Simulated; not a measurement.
Results of a calculation; reference values are marked as such.
Er V, 64 electrons, occupied as [Xe] 4f10. Level of theory: scalar-relativistic Kohn-Sham, BLYP, spin-polarised, spherical densities, finite nucleus; open shells are filled with parallel spins first (spin-orbit coupling, left out, can overturn this in heavy ions); Fermi nuclear charge, rms radius 5.2516 fm (a radial shooting solver on a logarithmic mesh with Libxc functionals).

Normalised radial functions P(r) = r R(r), r in bohr:

r,5s up,5p up
0.001311,0.0643,0.0020
0.001749,0.0798,0.0033
0.002333,0.0979,0.0053
0.003112,0.1181,0.0086
0.004117,0.1387,0.0138
0.005491,0.1584,0.0221
0.007324,0.1726,0.0351
0.009768,0.1746,0.0548
0.01303,0.1559,0.0833
0.01738,0.1069,0.1219
0.02318,0.0215,0.1687
0.03091,-0.0948,0.2154
0.04123,-0.2135,0.2424
0.05499,-0.2772,0.2184
0.07276,-0.2189,0.1157
0.09704,-0.0051,-0.0730
0.1294,0.2765,-0.2755
0.1726,0.3994,-0.3417
0.2302,0.1596,-0.1399
0.3071,-0.3312,0.2577
0.4096,-0.5894,0.5158
0.5463,-0.2275,0.3102
0.7286,0.5253,-0.2866
0.9718,1.0431,-0.8415
1.296,0.9899,-0.9871
1.715,0.5909,-0.7379
2.287,0.2166,-0.3610
3.051,0.0456,-0.1103
4.069,0.0047,-0.0181
5.427,0.0002,-0.0013

5s up: eigenvalue -99.877 eV, 4 radial nodes at r = 0.0246, 0.0976, 0.254, 0.599 bohr, <r> = 1.20 bohr, 90 % of the charge inside 1.72 bohr. 5p up: eigenvalue -71.868 eV, 3 radial nodes at r = 0.0878, 0.257, 0.642 bohr, <r> = 1.38 bohr, 90 % of the charge inside 2.00 bohr.

The calculation behind this took 0.37 s on one thread (processor not recorded).
